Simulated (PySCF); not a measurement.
Several structures and their simulated spectra, in scrambled order.

A. `CN(C)c1cccnc1`
B. `C/C=N\CC`
C. SMILES C(=C)Cn1nccc1C

Spectrum 1. $^{1}$H NMR (300 MHz, computed): δ 8.34 (d, 1H), 8.24 (s, 1H), 7.27 (m, 1H), 6.81 (d, 1H), 3.10 (s, 6H). $^{13}$C{$^{1}$H} NMR (computed): δ 147.0 (C), 142.9 (CH), 137.6 (CH), 128.3 (CH), 120.0 (CH), 42.2 (CH3).

Spectrum 2. $^{1}$H NMR (300 MHz, computed): δ 7.40 (m, 1H), 6.17 (m, 1H), 6.15 (m, 1H), 5.59 (m, 1H), 5.49 (m, 1H), 4.82 (d, 2H), 2.42 (s, 3H). $^{13}$C{$^{1}$H} NMR (computed): δ 144.8 (CH), 142.0 (C), 141.6 (CH), 123.8 (CH2), 111.9 (CH), 58.0 (CH2), 13.4 (CH3).

Spectrum 3. $^{1}$H NMR (300 MHz, computed): δ 7.75 (qt, J = 6.0, 3.6 Hz, 1H), 3.38 (qdq, J = 7.6, 3.6, 2.0 Hz, 2H), 1.80 (dt, J = 6.0, 2.0 Hz, 3H), 1.49 (t, J = 7.6 Hz, 3H). $^{13}$C{$^{1}$H} NMR (computed): δ 164.5 (CH), 46.7 (CH2), 20.5 (CH3), 19.1 (CH3).

[PySCF 2.14: PBE0/pcSseg-1 with gauge-including orbitals; structure optimised with GFN2-xTB; couplings computed with B3LYP/pcJ-1 (spin–dipole term left out of most H,H and C,H couplings); non-relativistic Hamiltonian; single conformer; gas phase; rapidly exchanging positions averaged]

Scale: TMS for $^{1}$H (31.72 ppm) and $^{13}$C (186.93 ppm) (reference shieldings calculated alike). Multiplet labels drop J under 1 Hz and among equivalent protons, and merge close values. Unscaled 3J(H,H) run several per cent high. Where no couplings were computed, multiplicities follow the n + 1 count of equivalent neighbours, and m marks all less simple cases (inequivalent or close neighbours, rings, F or P nearby). Shifts are as computed. Against solution values, carbons near 30 ppm lie about +3 ppm off and those near 130 ppm about +5 ppm. Of 1211 compounds with measured shifts, 218 miss one by over three times the rms of a fit or turn the order of signals round; such compounds aren't used in these exercises.

Q: Match each spectrum to its structure.

A: 1–A, 2–C, 3–B.

- Spectrum 1 (A): 6 $^{13}$C signals; δC 147.0 is an aromatic carbon bearing nitrogen; δC 142.9 is an aromatic CH next to a ring nitrogen.
- Spectrum 2 (C): 7 $^{13}$C signals; δC 144.8 is an alkene CH; δC 141.6 is an aromatic CH next to a ring nitrogen.
- Spectrum 3 (B): 4 $^{13}$C signals; δC 46.7 is an sp3 CH2 bonded to N; δC 20.5 is a methyl carbon.

Wall time of the runs: B3LYP/pcJ-1 indirect spin-spin coupling (14 atoms), 24 s; PBE0/pcSseg-1 NMR shielding (3 runs, 14 to 19 atoms), 9.5 to 94 s each. They ran on one thread (processor not recorded). Each time covers all that its run computed.
